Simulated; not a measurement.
Reactions of `C=C(O)Br`.

Calculated with an electronic-structure code (gas phase, PBE0-D4/def2-TZVP geometries, no zero-point term in ΔE). CCSD(T)/CBS is the MP2 limit (def2-TZVPP, def2-QZVPP) plus CCSD(T) − MP2 in def2-TZVPP, frozen cores. This one scheme is used for every species, atoms too. Open shells (•) are unrestricted, without spin–orbit coupling. Spin–orbit coupling would lower the free atoms: a little for C, O; clearly for Br. Bonds to Br are less sure, by a few kJ/mol each and by 10 to 20 or more in all where they break to atoms, as the def2 sets lack core-valence functions. Scalar relativity is left out up to krypton. Each species was taken in one conformer, which may not be the lowest.

| reaction | HF/CBS(def2) (kJ/mol) | CCSD(T)/CBS(def2) (kJ/mol) |
| --- | --- | --- |
| `C=C(O)Br` → Br• + 2 C• + 3 H• + O• | 1820 | 2653 |
| `C=C(O)Br` + NH₃ → `C=C(N)Br` + H₂O | -18 | -25 |
| `C=C(O)Br` + `OCF` → `C=C(O)OCF` + HBr | -25 | -7 |
| `C=C(O)Br` + H₂S → `C=C(O)S` + HBr | -17 | -18 |
| `C=C(O)Br` + H–F → `C=C(F)Br` + H₂O | 9 | 16 |
| `C=C(O)Br` → `CC(=O)Br` | -98 | -91 |

Largest T1 diagnostic: 0.013, for `CC(=O)Br`.

Wall-clock times of runs on species here (2 to 11 atoms): PBE0-D4/def2-TZVPP single point (12 runs), 0.15 to 4.6 s each; MP2/def2-QZVPP single point (6 runs), 4.3 to 30 s each. They ran on 2 to 4 threads of various AMD EPYC, Arm Neoverse and Intel Xeon processors (where recorded). Some hosts were shared with other jobs. The program was a development build.
